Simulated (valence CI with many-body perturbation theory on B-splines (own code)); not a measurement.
## Bk LXXXIV: electric-dipole lines

Calculated by valence CI with perturbative core correlation (CI+MBPT): four valence electrons over a frozen Dirac-Fock core [Ne], a basis of 11 s, 11 p, 10 d, 8 f, 5 g, 2 h functions for each j, with the one-electron correlation potential Σ1 (screened to all orders), the two-electron term Σ2, the three-electron term Σ3, Breit, model QED; selected single and double excitations, second order for the rest, scaled by the run's own slope (own B-spline code, finite nucleus).

The last digits are not significant, and no measured levels were compared; by estimate large intervals hold to a few tenths of a per cent, small ones and those within an open d or f shell to about a per cent. Among the levels kept, up to 590 cm⁻¹ of a level comes from second order outside the variational space, and about a tenth of that is noise between levels of different J, which matters for small intervals.

Lines 201 to 250 of 542 in falling wavelength, among levels below 382.81 Ry, chosen from the strongest by gf and those to the six lowest levels. Wavelengths and rates use the calculated energies. Electric multipoles are in the length gauge, E1 and E2 with the static RPA response of the core. Weak lines are less certain than strong ones. Lines between different terms over intervals too small for the method are left out, as are lines whose strength nearly cancels. The highest levels of a list are the least certain.

Levels are named by their leading jj configuration (3d3/2^4 stands for four electrons in 3d with j = 3/2), which in mixed levels can hold well under half, so a name can repeat and another be missing. Letters in brackets count levels of one name in rising energy.

| λ vac (nm) | Upper | Lower | A (s⁻¹) | S (a.u.) |
| --- | --- | --- | --- | --- |
| 1.877 | (3s 3p1/2 3p3/2 3d5/2) J=3 [c] | (3s 3p1/2 3p3/2^2) J=2 [a] | 2.53e+11 | 5.78e-03 |
| 1.160 | (3s^2 3p3/2^2) J=2 | (3s^2 3p1/2 3d3/2) J=2 | 2.69e+09 | 1.04e-05 |
| 1.150 | (3s^2 3p3/2^2) J=2 | (3s 3p1/2^2 3p3/2) J=1 | 2.49e+10 | 9.36e-05 |
| 1.120 | (3s^2 3p3/2^2) J=0 | (3s 3p1/2^2 3p3/2) J=1 | 2.25e+10 | 1.56e-05 |
| 1.117 | (3s^2 3p3/2^2) J=2 | (3s 3p1/2^2 3p3/2) J=2 | 8.68e+09 | 2.99e-05 |
| 0.7952 | (3p1/2 3p3/2^2 3d3/2) J=3 [b] | (3s^2 3d3/2^2) J=2 | 1.51e+12 | 2.62e-03 |
| 0.7904 | (3s 3p3/2^2 3d5/2) J=4 [a] | (3s^2 3p3/2 3d5/2) J=3 | 4.16e+12 | 9.13e-03 |
| 0.7821 | (3s 3p3/2^2 3d5/2) J=0 | (3s^2 3p3/2 3d5/2) J=1 | 9.04e+12 | 2.13e-03 |
| 0.7802 | (3s 3p3/2^2 3d3/2) J=3 [a] | (3s^2 3p3/2 3d3/2) J=2 | 5.73e+12 | 9.39e-03 |
| 0.7793 | (3s 3p1/2 3p3/2 3d3/2) J=2 [a] | (3s^2 3p1/2 3d3/2) J=2 | 4.70e+11 | 5.49e-04 |
| 0.7774 | (3s 3p1/2 3p3/2^2) J=2 [a] | (3s^2 3p1/2 3p3/2) J=2 | 1.10e+11 | 1.27e-04 |
| 0.7759 | (3s 3p1/2 3p3/2 3d5/2) J=2 [a] | (3s^2 3p1/2 3d5/2) J=2 | 3.06e+12 | 3.53e-03 |
| 0.7746 | (3s 3p1/2 3p3/2 3d3/2) J=2 [a] | (3s 3p1/2^2 3p3/2) J=1 | 6.81e+11 | 7.81e-04 |
| 0.7745 | (3s 3p1/2 3p3/2 3d3/2) J=1 [a] | (3s^2 3p1/2 3d3/2) J=2 | 2.97e+11 | 2.04e-04 |
| 0.7745 | (3p1/2 3p3/2^2 3d3/2) J=2 [b] | (3s 3p1/2 3p3/2 3d3/2) J=1 [d] | 5.23e+12 | 6.00e-03 |
| 0.7743 | (3s 3p3/2^2 3d3/2) J=2 [b] | (3s^2 3p3/2 3d3/2) J=1 | 4.92e+12 | 5.64e-03 |
| 0.7721 | (3s 3p3/2^2 3d5/2) J=5 | (3s^2 3p3/2 3d5/2) J=4 | 8.17e+12 | 2.04e-02 |
| 0.7716 | (3s 3p1/2 3p3/2^2) J=2 [a] | (3s^2 3p1/2 3p3/2) J=1 | 5.89e+12 | 6.67e-03 |
| 0.7713 | (3s 3p1/2 3p3/2 3d3/2) J=0 | (3s 3p1/2^2 3p3/2) J=1 | 2.57e+11 | 5.82e-05 |
| 0.7706 | (3s 3p1/2 3p3/2 3d3/2) J=2 [c] | (3s^2 3p1/2 3d3/2) J=1 | 2.16e+12 | 2.44e-03 |
| 0.7705 | (3s 3p1/2 3p3/2 3d3/2) J=3 [a] | (3s^2 3p1/2 3d3/2) J=2 | 3.23e+11 | 5.11e-04 |
| 0.7705 | (3p1/2 3p3/2^2 3d3/2) J=1 [a] | (3s 3p1/2 3p3/2 3d3/2) J=1 [c] | 5.59e+12 | 3.78e-03 |
| 0.7697 | (3s 3p3/2^2 3d5/2) J=4 [a] | (3s^2 3p3/2 3d5/2) J=4 | 5.72e+12 | 1.16e-02 |
| 0.7679 | (3p1/2 3p3/2^2 3d3/2) J=1 [a] | (3s 3p1/2 3p3/2 3d3/2) J=1 [b] | 6.38e+12 | 4.28e-03 |
| 0.7679 | (3s 3p3/2^2 3d3/2) J=4 | (3s^2 3p3/2 3d3/2) J=3 | 1.42e+13 | 2.86e-02 |
| 0.7675 | (3p1/2 3p3/2^2 3d3/2) J=3 [b] | (3s 3p1/2 3p3/2 3d3/2) J=2 [d] | 1.35e+13 | 2.10e-02 |
| 0.7671 | (3p1/2 3p3/2^2 3d3/2) J=0 | (3s 3p1/2 3p3/2 3d3/2) J=1 [c] | 2.37e+13 | 5.28e-03 |
| 0.7664 | (3p1/2 3p3/2^2 3d3/2) J=3 [a] | (3s 3p1/2 3p3/2 3d3/2) J=2 [c] | 1.83e+12 | 2.84e-03 |
| 0.7654 | (3s 3p3/2^2 3d5/2) J=2 [a] | (3s^2 3p3/2 3d5/2) J=1 | 2.03e+12 | 2.24e-03 |
| 0.7643 | (3s 3p1/2 3p3/2 3d5/2) J=3 [b] | (3s^2 3p1/2 3d5/2) J=3 | 3.02e+12 | 4.66e-03 |
| 0.7639 | (3s 3p1/2 3p3/2^2) J=3 | (3s^2 3p1/2 3p3/2) J=2 | 4.13e+12 | 6.36e-03 |
| 0.7635 | (3p1/2 3p3/2^2 3d3/2) J=3 [a] | (3s 3p1/2 3p3/2 3d3/2) J=3 [c] | 2.27e+12 | 3.49e-03 |
| 0.7632 | (3s 3p3/2^2 3d3/2) J=1 [a] | (3s 3p1/2 3p3/2^2) J=1 [b] | 1.29e+13 | 8.51e-03 |
| 0.7626 | (3p1/2 3p3/2^2 3d3/2) J=4 | (3s 3p1/2 3p3/2 3d3/2) J=3 [c] | 8.07e+12 | 1.59e-02 |
| 0.7617 | (3p1/2 3p3/2^2 3d3/2) J=2 [a] | (3s 3p1/2 3p3/2 3d3/2) J=2 [b] | 7.96e+12 | 8.68e-03 |
| 0.7614 | (3s 3p1/2 3p3/2 3d5/2) J=4 [b] | (3s^2 3p1/2 3d5/2) J=3 | 1.87e+12 | 3.67e-03 |
| 0.7596 | (3p1/2^2 3p3/2^2) J=2 | (3s^2 3p1/2 3d3/2) J=2 | 5.62e+11 | 6.08e-04 |
| 0.7595 | (3s 3p1/2 3p3/2 3d3/2) J=2 [a] | (3s 3p1/2^2 3p3/2) J=2 | 5.19e+10 | 5.61e-05 |
| 0.7590 | (3s 3p1/2 3p3/2 3d5/2) J=2 [b] | (3s^2 3p1/2 3d5/2) J=3 | 3.83e+12 | 4.13e-03 |
| 0.7590 | (3p1/2 3p3/2^2 3d3/2) J=1 [b] | (3s^2 3d3/2^2) J=0 [a] | 1.11e+13 | 7.18e-03 |
| 0.7581 | (3s 3p3/2^2 3d3/2) J=1 [c] | (3s^2 3p3/2 3d3/2) J=2 | 1.25e+13 | 8.09e-03 |
| 0.7581 | (3p1/2 3p3/2^2 3d3/2) J=1 [a] | (3s 3p1/2 3p3/2 3d3/2) J=2 [b] | 5.36e+12 | 3.46e-03 |
| 0.7578 | (3s 3p3/2^2 3d5/2) J=2 [a] | (3s^2 3p3/2 3d5/2) J=3 | 6.26e+12 | 6.72e-03 |
| 0.7577 | (3s 3p3/2^2 3d5/2) J=3 [b] | (3s^2 3p3/2 3d5/2) J=3 | 1.40e+12 | 2.10e-03 |
| 0.7576 | (3p1/2 3p3/2^2 3d3/2) J=4 | (3s 3p1/2 3p3/2 3d3/2) J=3 [b] | 1.93e+13 | 3.72e-02 |
| 0.7571 | (3s 3p3/2^2 3d3/2) J=2 [a] | (3s 3p1/2 3p3/2^2) J=2 [b] | 1.28e+13 | 1.37e-02 |
| 0.7570 | (3s 3p3/2^2 3d3/2) J=1 [c] | (3s^2 3p3/2 3d3/2) J=0 | 5.90e+12 | 3.79e-03 |
| 0.7570 | (3s 3p3/2^2 3d5/2) J=1 [a] | (3s^2 3p3/2 3d5/2) J=2 | 1.74e+13 | 1.12e-02 |
| 0.7570 | (3p1/2 3p3/2^2 3d3/2) J=2 [b] | (3s 3p1/2 3p3/2 3d3/2) J=2 [c] | 2.57e+12 | 2.75e-03 |
| 0.7570 | (3s 3p3/2^2 3d3/2) J=1 [c] | (3s^2 3p3/2 3d3/2) J=1 | 2.89e+12 | 1.85e-03 |

The calculation behind this needed 1.7 min of wall time on one thread of Arm Neoverse V2. The host was shared with other jobs.
